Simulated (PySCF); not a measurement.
Isomers of C2H4N2. Gas-phase values, no solvent. One relaxed conformer stands for each flexible species; it need not be the lowest. Strings in code marks are SMILES.

All values below come from r2SCAN-D4/def2-TZVP (PySCF). All candidates: neutral, multiplicity 1. Delta-SCF ions had no search for a lower state. Excitations are Tamm–Dancoff values on a coarser integration grid. The basis has no diffuse functions, so Rydberg states are missing or too high.

| Quantity | Result |
|---|---|
| S1 excitation (TDA) | 3.69 eV |
| vertical ionisation energy (Delta-SCF) | 8.00 eV |
| LUMO | -1.23 eV |

Task: Name which member has these values.
A. `[H]/N=C\C=N/[H]` (N–C–C–N torsion 180°)
B. `CNC#N`
C. `[H]/N=C\N=C` (C–N–C–N torsion 67°)
D. `N=C=CN`

Result: D, `N=C=CN`. The others give `CNC#N`: 6.36 eV, 9.76 eV, -0.06 eV; `[H]/N=C\N=C` (C–N–C–N torsion 67°): 4.28 eV, 9.60 eV, -2.25 eV; `[H]/N=C\C=N/[H]` (N–C–C–N torsion 180°): 3.84 eV, 9.85 eV, -3.03 eV
